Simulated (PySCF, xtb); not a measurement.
In(H)2(Cl)(NH3) (ClH5InN), SMILES N.[Cl][InH2] (of its parts, which are bonded in the computed structure), neutral, multiplicity 1.

Harmonic wavenumbers (cm⁻¹) from GFN2-xTB (xtb) at its own minimum, in rising order: 50, 76, 219, 238, 304, 350, 354, 430, 485, 622, 1188, 1491, 1499, 1595, 1647, 3369, 3376, 3399.

What does B3LYP-D3(BJ)/def2-SVP (PySCF) give at its own minimum? (Estimate from the structure and the level; the computed values follow.)

116, 136, 286, 300, 326, 408, 536, 569, 586, 618, 1146, 1612, 1635, 1783, 1788, 3437, 3559, 3593. Paired by order, the mean absolute difference is 102 cm⁻¹ and the zero-point energies are 29.6 and 32.1 kcal/mol.
